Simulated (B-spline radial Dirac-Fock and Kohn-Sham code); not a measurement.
Ionisation of each subshell: Lr³⁴⁺

System: Lr³⁴⁺, [Xe] 4f14 5d1; nuclear rms radius 5.9465 fm (A = 266).

Method: multi-electron Dirac-Fock with separately optimised hole states, Breit and Lamb-shift corrections added in first order. Computed with a radial atomic solver. The model has no electron correlation. Energies are counted from the vacuum level.

All terms are in eV, carry their sign (relaxation lowers the binding energy) and add up to the binding energy; ⟨r⟩ is the mean radius of the orbital in the initial state.

```csv
subshell,−ε (Koopmans),relaxation,Breit,self-energy,vacuum polarisation,binding energy,⟨r⟩ (bohr)
K (1s),155268.9,-99.54,-719.65,-550.57,164.81,154064.0,0.011
L1 (2s),31416.1,-52.66,-95.66,-98.01,28.97,31198.8,0.047
L2 (2p1/2),30437.9,-59.46,-158.38,-15.04,5.21,30210.2,0.037
L3 (2p3/2),23600.9,-50.65,-75.98,-9.12,-0.80,23464.3,0.049
M1 (3s),9085.5,-24.39,-20.33,-23.04,6.93,9024.7,0.123
M2 (3p1/2),8636.0,-26.25,-33.67,-4.18,1.39,8573.3,0.115
M3 (3p3/2),6996.7,-21.76,-15.30,-2.57,-0.26,6956.8,0.136
M4 (3d3/2),6308.0,-25.64,-14.43,1.29,-0.29,6268.9,0.116
M5 (3d5/2),6002.5,-24.24,-9.74,0.55,-0.27,5968.8,0.122
N1 (4s),3253.5,-6.73,-5.45,-6.48,1.97,3236.8,0.264
N2 (4p1/2),3041.3,-7.03,-8.92,-1.06,0.38,3024.6,0.260
N3 (4p3/2),2578.4,-5.20,-3.68,-0.64,-0.09,2568.8,0.297
N4 (4d3/2),2246.4,-5.74,-3.11,0.41,-0.10,2237.9,0.290
N5 (4d5/2),2164.5,-5.25,-1.90,0.21,-0.09,2157.4,0.301
N6 (4f5/2),1732.8,-6.35,-0.82,0.40,-0.07,1726.0,0.280
N7 (4f7/2),1709.6,-6.07,-0.25,0.31,-0.07,1703.5,0.285
O1 (5s),1486.3,-0.89,-1.78,-2.05,0.62,1482.2,0.509
O2 (5p1/2),1385.6,-0.94,-2.76,-0.32,0.12,1381.7,0.516
O3 (5p3/2),1239.1,-0.66,-1.15,-0.19,-0.03,1237.0,0.574
"O4,5 (5d)",1084.5,-0.56,-0.68,0.10,-0.03,1083.3,0.607
```

For the deepest level, K (1s), the Breit terms make up -0.467 % of the binding energy, QED -0.250 % and orbital relaxation -0.065 %.

Spin-orbit splittings: 2p 6745.9 eV, 3p 1616.5 eV, 3d 300.1 eV, 4p 455.9 eV, 4d 80.44 eV, 4f 22.47 eV, 5p 144.7 eV.

Going to the tabulated ground configuration of the next ion removes an electron from O4,5 (5d), computed at 1083.3 eV. NIST lists 1098 ± 5 eV as the ionisation energy of this species (theoretical), +14.67 eV from the computed value. Where a p, d or f shell is open in either ion the computed value averages over both j values and all terms, while the table refers to the lowest levels; that difference holds spin-orbit splitting (largest in heavy or highly charged ions), term energies where several electrons share open shells, and correlation, and it can reach 10 % or more.
